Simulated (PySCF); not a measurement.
## Ionisation energy of Cf⁷¹⁺ by level of theory

Cf⁷¹⁺ [Ar] 3d9 (2D) → Cf⁷²⁺ [Ar] 3d8 (3F), as a difference of total energies. Calculation: PySCF 2.14, in an even-tempered Gaussian basis (17 s from 23 bohr⁻², ratio 2.5; 13 p from 30 bohr⁻², ratio 2.5; 7 d from 30 bohr⁻², ratio 2.5; 4 f from 120 bohr⁻², ratio 2.7; 3 g from 180 bohr⁻², ratio 2.7); scalar relativity by spin-free X2C-1e. Correlated levels: outer shells: [Ne] frozen; virtual orbitals above 40 to 60 times the deepest correlated orbital energy dropped. The calculations carry no spin-orbit coupling.

```
                method  ionisation energy (eV)
                   UHF                  9010.4
                   LDA                  9008.6
                   PBE                  9007.2
                  PBE0                  9008.6
                r2SCAN                  9007.1
                   M06                  9012.3
                B2PLYP                  9009.8
    MP2 (outer shells)                  9012.2
SCS-MP2 (outer shells)                  9011.9
```

Spin-orbit coupling is strong in these open shells (close to jj coupling). The scalar numbers leave it out and a first-order estimate fails, so it can dominate the gap to the real levels.

Breit and QED terms and the two-electron picture change are absent.

For comparison: 8900 ± 60 eV (theoretical estimate listed by NIST; NIST Atomic Spectra Database, ionization energies).
